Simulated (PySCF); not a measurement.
SMILES CCCC[O] (C4H9O), doublet (B3LYP/def2-SVP optimised geometry):

```
14

C      1.887     0.500     1.153
C      0.363     0.385     1.205
C     -0.239    -0.343     0.000
C     -1.771    -0.343     0.000
O     -2.366     0.878     0.000
H      2.366    -0.493     1.117
H      2.216     1.056     0.259
H      2.281     1.028     2.036
H     -0.090     1.389     1.260
H      0.062    -0.137     2.132
H      0.105     0.136    -0.935
H      0.115    -1.389    -0.038
H     -2.188    -0.973    -0.822
H     -2.158    -0.853     0.921
```

Level of theory: unrestricted B3LYP/def2-TZVP run with PySCF.

**Question.** What are the frontier orbital energies (α orbitals alone; a β orbital can be the lowest empty one) and the dipole moment?

**Answer.** HOMO-2 -9.09 eV, HOMO-1 -8.70 eV, HOMO -7.80 eV, LUMO 0.88 eV, LUMO+1 1.29 eV; dipole moment 1.98 D.

On the same geometry unrestricted PBE/def2-TZVP (PySCF 2.14.0) gives HOMO-2 -7.86 eV, HOMO-1 -7.25 eV, HOMO -6.25 eV, LUMO 0.40 eV, LUMO+1 0.81 eV; dipole moment 2.02 D.

Meta-Löwdin charges at B3LYP/def2-TZVP: C1 -0.32, C2 -0.18, C3 -0.20, C4 0.03, O5 -0.29, H6 0.10, H7 0.10, H8 0.11, H9 0.11, H10 0.09, H11 0.10, H12 0.10, H13 0.12, H14 0.14.
